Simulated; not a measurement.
Starting geometry of a relaxation: VO, multiplicity 4.

```xyz
2

V     -0.0067     0.0155    -0.9970
O      0.0067    -0.0155     0.9970
```
Charge 0, spin multiplicity 4.

Level of theory: r2SCAN/def2-TZVP, unrestricted as run.

After 6 energy evaluations the energy has fallen by 43.7 kcal/mol and the intended bonds are there. The end point (C∞v): minimum.

Final geometry:
Bond lengths (Å): V1–O2 1.581.

No other multiplicity that converged ends lower. At the end point <S²> = 3.82. Bonds are judged by distance (1.2 times the sum of covalent radii, 1.32 for bridging hydrogen, 1.5 where pieces are held stiffly; atoms across a flat four-ring of two O, N, S or halogen bridges, and doubly bridged s-block atoms, are not joined).
